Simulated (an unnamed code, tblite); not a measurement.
Cost and result up the ladder for Cr(NMe3)2Cl3 (C₆H₁₈Cl₃CrN₂) (30 atoms). Charge 0, multiplicity 4. Geometry: r2SCAN-D4/def2-SVP.

```csv
atom,x (Å),y (Å),z (Å)
Cr1,-0.002,0.006,-0.011
N2,-0.682,1.775,1.058
C3,-2.012,1.475,1.629
C4,0.261,2.120,2.146
C5,-0.794,2.943,0.155
H6,-2.391,2.353,2.184
H7,-1.929,0.618,2.311
H8,-2.706,1.229,0.813
H9,0.313,1.293,2.864
H10,1.258,2.288,1.716
H11,-0.084,3.039,2.656
H12,0.192,3.163,-0.274
H13,-1.496,2.715,-0.656
H14,-1.153,3.816,0.731
N15,0.674,-1.780,-1.055
C16,-0.367,-2.818,-0.898
C17,0.884,-1.517,-2.496
C18,1.950,-2.265,-0.482
H19,-0.071,-3.734,-1.443
H20,-1.315,-2.440,-1.307
H21,-0.493,-3.047,0.169
H22,-0.061,-1.202,-2.955
H23,1.625,-0.715,-2.613
H24,1.250,-2.439,-2.986
H25,2.710,-1.479,-0.587
H26,1.813,-2.495,0.581
H27,2.277,-3.172,-1.024
Cl28,-1.642,0.300,-1.558
Cl29,0.131,-1.123,1.975
Cl30,1.858,1.094,-0.646
```

The unnamed code on 2 threads of AMD EPYC 7R13 on a shared host and a share (18 GiB) of an NVIDIA H100 80GB HBM3. Times are rough, summed over both states, and most runs start from the orbitals of an earlier one. No level here is sound enough to serve as a yardstick. The other state is a triplet.

The xTB rows come from tblite. HSE06 is defined as in plane-wave codes, on full-range PBE exchange. Single mean-field runs in def2-TZVP are fitted with def2-universal-jkfit.

Run but left out: PBE-QIDH/def2-TZVP (charge +1 triplet: ⟨S²⟩ 2.58, where a pure state has 2.00).

Raw xTB energies of ions are shifted by several eV, and xTB has no spin-polarisation term.

```json
{"level": "GFN2-xTB", "functions": "86"}
{"level": "GFN1-xTB", "functions": "104"}
{"level": "PBE-D4/def2-TZVP (with forces)", "functions": "512", "wall time": "10 s"}
{"level": "HSE06-D4/def2-TZVP", "functions": "512", "wall time": "11 s"}
{"level": "PBE0-D4/def2-TZVP (with forces)", "functions": "512", "wall time": "14 s"}
{"level": "CAM-B3LYP-D4/def2-TZVP", "functions": "512", "wall time": "14 s"}
{"level": "r2SCAN-D4/def2-TZVP", "functions": "512", "wall time": "16 s"}
```

(1) Estimate what each level gives for the vertical IE (eV).

Results:

(1) 
```json
{"level": "GFN2-xTB", "vertical IE (eV)": "10.67", "remarks": "–"}
{"level": "GFN1-xTB", "vertical IE (eV)": "12.56", "remarks": "–"}
{"level": "PBE-D4/def2-TZVP (with forces)", "vertical IE (eV)": "7.48", "remarks": "–"}
{"level": "HSE06-D4/def2-TZVP", "vertical IE (eV)": "8.47", "remarks": "spin-contaminated (⟨S²⟩ 2.21) (+1 triplet)"}
{"level": "PBE0-D4/def2-TZVP (with forces)", "vertical IE (eV)": "8.50", "remarks": "spin-contaminated (⟨S²⟩ 2.20) (+1 triplet)"}
{"level": "CAM-B3LYP-D4/def2-TZVP", "vertical IE (eV)": "8.82", "remarks": "spin-contaminated (⟨S²⟩ 2.17) (+1 triplet)"}
{"level": "r2SCAN-D4/def2-TZVP", "vertical IE (eV)": "7.96", "remarks": "spin-contaminated (⟨S²⟩ 2.15) (+1 triplet)"}
```
